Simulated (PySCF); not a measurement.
Compound: TiF4(tmeda), C₆H₁₆F₄N₂Ti (singlet state).
Cartesian coordinates in Å at the PBE0-D3(BJ)/def2-SVP level; atoms count from 1:
```xyz
29
C6H16F4N2Ti angstrom
Ti    -1.2252   -1.2231   -0.0109
F     -0.9793   -0.9239    1.7502
F     -0.9101   -0.9621   -1.7671
N      1.1022   -0.9881   -0.0141
C      1.6658   -1.3369    1.2904
C      1.6593   -1.8802   -1.0332
C      1.3523    0.4158   -0.3598
C      0.4118    1.3530    0.3710
N     -0.9903    1.1064    0.0169
C     -1.3333    1.6807   -1.2840
C     -1.8867    1.6537    1.0375
H      2.7695   -1.2724    1.2659
H      1.3682   -2.3628    1.5439
H      1.2701   -0.6813    2.0725
H      2.7564   -1.7640   -1.1041
H      1.1933   -1.6601   -2.0004
H      1.4189   -2.9173   -0.7661
H      1.2156    0.5202   -1.4453
H      2.4013    0.6910   -0.1380
H      0.6891    2.4030    0.1565
H      0.5107    1.2105    1.4562
H     -1.2672    2.7842   -1.2511
H     -2.3585    1.3868   -1.5441
H     -0.6746    1.2906   -2.0664
H     -1.7647    2.7492    1.1249
H     -2.9232    1.4241    0.7592
H     -1.6762    1.1727    1.9994
F     -2.9619   -0.9521   -0.0509
F     -0.9530   -2.9600    0.0216
```

Method: PBE0-D3(BJ)/def2-SVP geometry optimisation, gas phase (PySCF).

Take the most abundant isotopes and a rigid rotor. The values belong to one conformer.

Give the principal moments of inertia and the rotational constants in GHz.

Ia = 617.88, Ib = 712.20, Ic = 892.34 u·Å²; 505379 MHz·u·Å²/I gives 817.9, 709.6 and 566.4 MHz, that is A = 0.8179, B = 0.7096, C = 0.5664 GHz.

What kind of rotor is it?

An asymmetric top. Ray's parameter κ = (2B − A − C)/(A − C) = 0.139; −1 is the prolate and +1 the oblate limit.

What does the inertial defect say?

Not planar: Δ = Ic − Ia − Ib = -437.74 u·Å². For a rigid frame Δ = −2 Σ m c², so Σ m c² = 218.87 u·Å² lies off the ab plane: 32.65 from hydrogen and 186.22 from heavier atoms. The atom farthest from that plane is 2.09 Å away.

Give the other two planar moments, Paa and Pbb, and the rms extents of the mass along the axes.

Paa = Σ m a² = (Ib + Ic − Ia)/2 = 493.34 and Pbb = Σ m b² = (Ia + Ic − Ib)/2 = 399.01 u·Å². With the mass M = 240.07 u, the rms extents √(P/M) along a, b and c are 1.43, 1.29, 0.95 Å.

Which lines would a microwave search look for?

The dipole components are |μa| = 0.00 D, |μb| = 6.27 D, |μc| = 0.00 D; the symmetry axis of this C2 structure is b, so μa and μc vanish by symmetry and there are no a-type or c-type lines. Some lines, for components of 0.1 D or more:

```tsv
type	branch	J(Ka,Kc)	MHz	lower level (cm⁻¹)
b	Q	2(2,0) ← 2(1,1)	402	0.141
b	Q	2(1,1) ← 2(0,2)	472	0.125
b	Q	3(2,1) ← 3(1,2)	483	0.273
b	Q	3(3,0) ← 3(2,1)	670	0.289
b	Q	2(2,1) ← 2(1,2)	755	0.127
b	Q	3(1,2) ← 3(0,3)	840	0.245
b	Q	3(3,1) ← 3(2,2)	940	0.279
b	Q	3(2,2) ← 3(1,3)	1010	0.246
b	R	1(1,1) ← 0(0,0)	1384	0.000
b	R	2(0,2) ← 1(1,1)	2366	0.046
b	R	2(1,2) ← 1(0,1)	2517	0.043
b	R	2(2,1) ← 1(1,0)	3020	0.051
b	R	2(2,0) ← 1(1,1)	3241	0.046
b	R	3(0,3) ← 2(1,2)	3561	0.127
b	R	3(1,3) ← 2(0,2)	3615	0.125
b	R	3(1,2) ← 2(2,1)	3647	0.152
b	R	3(2,2) ← 2(1,1)	4153	0.141
b	R	3(3,1) ← 2(2,0)	4691	0.154
b	R	3(3,0) ← 2(2,1)	4799	0.152
b	R	3(2,1) ← 2(1,2)	4884	0.127
```

Estimate the classical rotational partition function at 10 K, 50 K and 200 K.

Point group C2, symmetry number σ = 2; q = (√π/σ)·√((kT/h)³/(ABC)), k/h = 20836.6 MHz/K: 4650 at 10 K, 52000 at 50 K, 416000 at 200 K.

Not checked by PBE0-D3(BJ)/def2-SVP frequencies. No vibrational averaging or centrifugal distortion is included, and the geometry carries the error of its method. A rigid rotor knows nothing of internal rotation, which can split or shift real lines. Quadrupole hyperfine structure (14N) is left out.

The PBE0-D3(BJ)/def2-SVP geometry optimisation behind this (29 atoms in its input) took 6 min of wall time on 2 threads of Intel Xeon Platinum 8488C, with a peak memory of 2.4 GiB. The host was shared with other jobs.
